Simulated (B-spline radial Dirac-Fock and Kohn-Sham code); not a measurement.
# Auger decay of the N2 hole in Rn²⁺

System: Rn²⁺ in the configuration [Xe] 4f14 5d10 6s2 6p4.

Model: independent-particle rates on relativistic LDA orbitals of the hole state (multipoles up to L = 3, Coulomb Auger matrix elements, transition energies from Dirac-Fock). Program: a radial finite-basis atomic code. Kinetic energies are configuration averages from the vacuum level; the two-hole energies are estimated from single-hole states.

```
transition  kinetic energy (eV)  width (meV)  share (%)
   N2-N4N6                99.68         1690       12.8
   N2-N4N7                103.4         3770       28.6
   N2-N4O1                122.0          702        5.3
   N2-N5N6                126.3          663        5.0
   N2-N4O2                177.1          553        4.2
   N2-N5O2                206.1          457        3.5
   N2-N4O3                    –          763        5.8
   N2-N4O4                294.1          401        3.0
   N2-N4O5                298.5          627        4.7
   N2-N7O2                518.8          567        4.3
```

A dash stands for an energy that rests on an unreliable hole state.

Coster-Kronig rates are the weakest part of this model and often come out 1.5 to 2.5 times too large. Super-Coster-Kronig decay this fast strains the one-particle picture, and such widths tend to come out too large. The listed channels hold 77 % of the non-radiative rate. Summed by principal shells, of 13.2 eV in all: NNN 50.0 %, NNO 43.7 %, NNP 3.7 %, NOO 2.2 %, NOP 0.3 %.

Values without a named source are computed, but for edge energies of neutral atoms, which are taken from tables.
